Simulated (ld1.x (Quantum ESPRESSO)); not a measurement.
**Pseudopotential generation for plutonium (Pu): TM semilocal, LDA (PZ), scalar-relativistic.**

plutonium, norm-conserving Troullier–Martins (semilocal form), made with ld1.x (Quantum ESPRESSO) 7.5 (LDA (PZ), scalar-relativistic). Core [Rn], reference 5f6 6d0 7s2 7p0. Waves: 7p (bound, empty): rc 4.00 bohr; 6d (bound, empty): rc 2.95 bohr; 5f (bound): rc 1.80 bohr; 7s (bound): rc 3.45 bohr. Local part: the s channel. Core correction: none.

Results:

| Property | Result |
| --- | --- |
| Cutoffs needed | 100 Ry and 110 Ry (the cutoffs (Ry, on a coarse ladder) from which the occupation-weighted sum of valence levels, in a spherical-Bessel basis at the reference potential, stays within 10 and 1 mRy of its value at 400 Ry) |
| Ghost test | no extra level below or beside the all-electron valence levels (p, d, f, s tested); the semilocal form is local in each channel, so this says nothing of the separable form that plane-wave codes build from it (spherical-Bessel basis up to 400 Ry, 20 bohr box) |
| Largest excitation error | -246 meV (all-electron minus pseudo) for 5f7 6d0 7s0 7p0, out of 7 test configurations |

Generation and tests took about 2.7 s on one core of a shared server CPU.
